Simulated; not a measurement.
Consider the cleavage of the Si–Zn bond: `[CH3][Zn][SiH2]Cl` + `F[SiH](F)S` → `F[SiH](F)S[SiH2]Cl` + `[CH3][ZnH]`.

Gas-phase electronic energies from the program, PBE0-D4/def2-TZVP geometries. CCSD(T)/CBS adds triple-zeta CCSD(T) − MP2 to the extrapolated MP2 energy (def2 sets, frozen cores). Functionals use def2-TZVPP. Scalar relativity is left out up to krypton. Each species was taken in one conformer, which may not be the lowest.

```json
{"level": "B97M-V", "ΔE (kJ/mol)": "-50.6", "difference from CCSD(T)/CBS": "-8.1"}
{"level": "BHLYP-D4", "ΔE (kJ/mol)": "-47.0", "difference from CCSD(T)/CBS": "-4.5"}
{"level": "revPBE", "ΔE (kJ/mol)": "-27.7", "difference from CCSD(T)/CBS": "14.8"}
{"level": "r2SCANh", "ΔE (kJ/mol)": "-44.2", "difference from CCSD(T)/CBS": "-1.7"}
{"level": "CAM-B3LYP", "ΔE (kJ/mol)": "-37.3", "difference from CCSD(T)/CBS": "5.2"}
{"level": "LC-ωPBE", "ΔE (kJ/mol)": "-40.0", "difference from CCSD(T)/CBS": "2.5"}
{"level": "CCSD(T)/def2-TZVPP", "ΔE (kJ/mol)": "-43.2", "difference from CCSD(T)/CBS": "-0.7"}
{"level": "MP2/def2-QZVPP", "ΔE (kJ/mol)": "-52.0", "difference from CCSD(T)/CBS": "-9.5"}
{"level": "SCS-MP2/def2-QZVPP", "ΔE (kJ/mol)": "-48.1", "difference from CCSD(T)/CBS": "-5.6"}
{"level": "HF/CBS(def2)", "ΔE (kJ/mol)": "-38.7", "difference from CCSD(T)/CBS": "3.8"}
{"level": "CCSD(T)/CBS", "ΔE (kJ/mol)": "-42.5", "difference from CCSD(T)/CBS": "0"}
```

Largest T1 diagnostic among the species: 0.014.

Leaving LDA and LC-ωPBE aside and taking each functional with its dispersion term where it has one, the values, not all of them listed here, spread over 11.6 kJ/mol, from B97M-V to PBE-D4. LDA lies −8.8 kJ/mol from PBE without D4. From BLYP to BHLYP (50 % exact exchange), in def2-TZVPP and without D4, ΔE moves by −9.0 kJ/mol.

CCSD(T)/CBS has its own doubt, a few kJ/mol, so smaller differences from it don't rank the levels.

Wall-clock times of runs on species here (6 to 9 atoms): LC-wPBE/def2-TZVPP single point (2 runs), 0.9 to 2.8 s each on 4 threads; BHLYP-D4/def2-TZVPP single point (4 runs), 0.95 to 4.8 s each on 2 to 4 threads; MP2/def2-QZVPP single point (2 runs), 17 to 23 s each on 2 to 4 threads; CCSD(T)/def2-TZVPP single point (2 runs), 34 s to 4.6 min each on 2 to 4 threads. They ran on Arm Neoverse V2 or virtual AMD Turin (where recorded). Some hosts were shared, and the program was a development build.
